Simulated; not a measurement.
Results of a calculation; reference values are marked as such.
Q: These are the eigenvalues of the occupied orbitals of an atom or ion with whole-number occupations (hartree). Level of theory: Dirac Kohn-Sham, PBE, spin-unpolarised, spherical densities, point nucleus (a radial shooting solver on a logarithmic mesh with Libxc functionals).

1s1/2: -4371.157
2s1/2: -819.8783
2p1/2: -790.6075
2p3/2: -642.0609
3s1/2: -207.8822
3p1/2: -194.6309
3p3/2: -160.3032
3d3/2: -139.5140
3d5/2: -132.5964
4s1/2: -53.51167
4p1/2: -47.53184
4p3/2: -38.53331
4d3/2: -29.06916
4d5/2: -27.42098
4f5/2: -14.97846
4f7/2: -14.54492
5s1/2: -12.14749
5p1/2: -9.81093
5p3/2: -7.65356
5d3/2: -4.24376
5d5/2: -3.92287
6s1/2: -2.05233
6p1/2: -1.37411
6p3/2: -1.02138
5f5/2: -0.39768
5f7/2: -0.36205
7s1/2: -0.34719
6d3/2: -0.30396
6d5/2: -0.28126

Which element is it, and in what charge state? The configuration may be excited. Open shells, if any, are shared by 2j + 1.

A: Z = 93, neptunium, charge +1: Np+ in [Rn] 5f4 6d1 7s1. The list shows which subshells hold electrons but not how many an open one holds; the 1s level, -4371.2 hartree, gives Z - s = 93.5 by -(Z - s)^2/2, which with screening and relativity narrows Z to a few neighbours, and the depths of the outer levels then fix element, charge and occupations together.

The calculation behind this took 0.52 s of wall time on one thread of Intel Xeon Platinum 8259CL. The host was shared with other jobs.
